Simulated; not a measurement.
Cartesian coordinates (Å):
```xyz
12

Y      0.0614    -0.1571     0.0540
O      0.1088    -0.4119    -1.9444
C      0.1189    -0.6379    -3.3264
H     -0.3492    -1.6113    -3.5784
H      1.1562    -0.6512    -3.7179
H     -0.4343     0.1581    -3.8648
O      0.1681    -1.8013     1.2143
C      0.2129    -2.9484     2.0164
H      0.0234    -2.7007     3.0805
H      1.2052    -3.4391     1.9530
H     -0.5487    -3.6887     1.6974
Br    -0.2460     2.2685     1.1237
```
Charge 0, multiplicity 1.

Calculation: frozen-core CCSD(T)/def2-TZVPP // TPSS-D3(BJ)/def2-SVP run with an electronic-structure code.

The HF energy comes out as -2839.57183 Ha and the MP2 correlation energy comes out as -1.35537 Ha.

Question: Estimate the CCSD correlation energy, the (T) correction, the total energy and the T1 diagnostic.

Answer: 
```json
{
 "CCSD correlation energy": "-1.38641 Ha",
 "(T) correction": "-0.05123 Ha",
 "CCSD(T) total energy": "-2841.00948 Ha",
 "T1 diagnostic": "0.013"
}
```
